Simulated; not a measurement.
The gradient vanishes at this geometry of [ReO(OH)4]+.

```xyz
10

Re     0.1812    -0.3149    -0.1673
O     -0.4449    -0.9982     1.4099
H     -0.9255    -0.6243     2.1609
O      1.9066    -0.1811     0.3926
H      2.5239     0.5272     0.6243
O      0.5510     1.0887    -1.3001
H     -0.1512     1.6550    -1.6548
O     -1.5117     0.4893    -0.3494
H     -2.2816     0.0251     0.0074
O      0.1524    -1.6665    -1.1234
```
Charge +1, spin multiplicity 1.

Q: Minimum or saddle, according to PBE0-D3(BJ)/def2-TZVP with def2 ECPs, restricted as run?

A: Minimum. Harmonic wavenumbers (cm⁻¹): 84, 146, 251, 269, 300, 328 (the lowest ones). The finite-difference Hessian keeps the D3 coordination weights fixed. Spin–orbit coupling is left out, which matters for heavy atoms.
